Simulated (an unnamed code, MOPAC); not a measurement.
C28H48Mo2N12 with the pieces (SMILES) C1CN=C2[N-]CCCN2C1, neutral singlet in the gas phase. The multiplicity was assumed; other spin states weren't computed. In the def2 sets core potentials replace the inner electrons of Mo. The geometry has C4h symmetry (within 0.05 Å) and had no frequency check at the DFT level, so a distortion to lower symmetry isn't ruled out.

Cartesian coordinates (Å):
```xyz
90

Mo     0.0024     0.0042     1.0404
Mo     0.0006     0.0057    -1.0356
C      4.2360     0.4023     2.4102
C      2.8208    -0.1705     2.4303
N      2.1448    -0.0380     1.1522
C      2.8466    -0.0401     0.0004
N      2.1434    -0.0337    -1.1504
C      2.8182    -0.1553    -2.4302
C      4.2323     0.4200    -2.4071
C      4.9826    -0.1967    -1.2336
N      4.2527     0.0234     0.0000
C      4.9839    -0.2067     1.2311
H      4.1932     1.5055     2.2878
H      4.7676     0.1832     3.3590
H      2.8703    -1.2470     2.7357
H      2.2144     0.3380     3.2128
H      2.2102     0.3583    -3.2082
H      2.8694    -1.2291    -2.7440
H      4.1874     1.5221    -2.2759
H      4.7632     0.2096    -3.3581
H      5.9902     0.2602    -1.1216
H      5.1512    -1.2891    -1.4267
H      5.9921     0.2495     1.1212
H      5.1512    -1.3010     1.4159
C     -0.4000     4.2347     2.4166
C      0.1764     2.8208     2.4342
N      0.0451     2.1468     1.1551
C      0.0453     2.8501     0.0043
N      0.0400     2.1489    -1.1476
C      0.1600     2.8261    -2.4264
C     -0.4183     4.2390    -2.4010
C      0.1965     4.9888    -1.2261
N     -0.0216     4.2561     0.0061
C      0.2066     4.9860     1.2384
H     -1.5032     4.1892     2.2945
H     -0.1820     4.7655     3.3660
H      1.2528     2.8726     2.7394
H     -0.3304     2.2120     3.2158
H     -0.3524     2.2183    -3.2053
H      1.2337     2.8801    -2.7402
H     -1.5203     4.1917    -2.2702
H     -0.2087     4.7719    -3.3511
H     -0.2630     5.9950    -1.1124
H      1.2885     5.1607    -1.4189
H     -0.2525     5.9931     1.1302
H      1.3004     5.1562     1.4231
C     -4.2281    -0.4003     2.4166
C     -2.8143     0.1760     2.4352
N     -2.1403     0.0474     1.1558
C     -2.8437     0.0488     0.0051
N     -2.1428     0.0454    -1.1469
C     -2.8199     0.1668    -2.4255
C     -4.2325    -0.4119    -2.4006
C     -4.9824     0.2018    -1.2250
N     -4.2497    -0.0174     0.0070
C     -4.9795     0.2088     1.2396
H     -4.1828    -1.5033     2.2922
H     -4.7588    -0.1842     3.3666
H     -2.8659     1.2517     2.7429
H     -2.2054    -0.3326     3.2158
H     -2.2119    -0.3444    -3.2050
H     -2.8742     1.2409    -2.7380
H     -4.1849    -1.5140    -2.2707
H     -4.7658    -0.2016    -3.3503
H     -5.9886    -0.2579    -1.1118
H     -5.1544     1.2939    -1.4170
H     -5.9867    -0.2498     1.1308
H     -5.1493     1.3023     1.4266
C      0.4057    -4.2284     2.4105
C     -0.1701    -2.8144     2.4311
N     -0.0408    -2.1384     1.1528
C     -0.0427    -2.8403     0.0011
N     -0.0394    -2.1371    -1.1498
C     -0.1627    -2.8126    -2.4292
C      0.4166    -4.2250    -2.4072
C     -0.1955    -4.9771    -1.2324
N      0.0238    -4.2461     0.0007
C     -0.2031    -4.9778     1.2322
H      1.5087    -4.1832     2.2866
H      0.1891    -4.7604     3.3597
H     -1.2460    -2.8661     2.7381
H      0.3383    -2.2069     3.2129
H      0.3471    -2.2032    -3.2087
H     -1.2372    -2.8669    -2.7401
H      1.5189    -4.1770    -2.2784
H      0.2057    -4.7567    -3.3577
H      0.2653    -5.9831    -1.1210
H     -1.2877    -5.1498    -1.4237
H      0.2553    -5.9849     1.1219
H     -1.2967    -5.1476     1.4183
```
Charge 0, multiplicity 1.

All levels are single points at this geometry (PBE-D3(BJ)/def2-SVP); Pople sets use spherical d functions. Orbital energies aren't observables, and empty levels follow the basis.

PM7 in MOPAC gives HOMO (eV) = -4.50.

Problem. Estimate the HOMO (eV) from each of these levels: B3LYP-D3(BJ)/def2-SVP in the unnamed code; PBE-D3(BJ)/def2-SVP in the unnamed code; PBE0-D3(BJ)/def2-SVP in the unnamed code; AM1 in MOPAC; PM6 in MOPAC.

Solution. 
| level | HOMO (eV) |
|---|---|
| B3LYP-D3(BJ)/def2-SVP in the unnamed code | -2.57 |
| PBE-D3(BJ)/def2-SVP in the unnamed code | -2.04 |
| PBE0-D3(BJ)/def2-SVP in the unnamed code | -2.70 |
| AM1 in MOPAC | -4.67 |
| PM6 in MOPAC | -3.72 |
